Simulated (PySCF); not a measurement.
FLi, charge +1, doublet, geometry from GFN2-xTB (such geometries of metal compounds can be far from the true shape) (a state made from the parent by changing its charge; the spin is typed, not shown lowest).

Input for PySCF:
```python
from pyscf import gto, scf, dft

mol = gto.Mole()
mol.atom = '''
    Li   -0.00000000   -0.00000000   -1.65974449
    F     0.00000000    0.00000000    0.55324816
'''
mol.basis = 'def2-svp'
mol.charge = 1
mol.spin = 1
mol.verbose = 4
mol.build()

mf = dft.UKS(mol)
mf.xc = 'revpbe'
mf = mf.density_fit(auxbasis='def2-universal-jkfit')
mf.kernel()
```

Q: What does this run give for the nuclear repulsion energy, HOMO energy, <S^2>, Mulliken (on the basis functions themselves) charges in atom order, number of basis functions?

A: 
The nuclear repulsion energy comes out as 6.4563 Eh and the HOMO energy comes out as -16.33 eV. The <S^2> is 0.751. The Mulliken (on the basis functions themselves) charges in atom order is Li1 0.92, F2 0.08 and the number of basis functions comes out as 23.

These values belong to the state on which the SCF converged, which isn't shown to be the lowest.
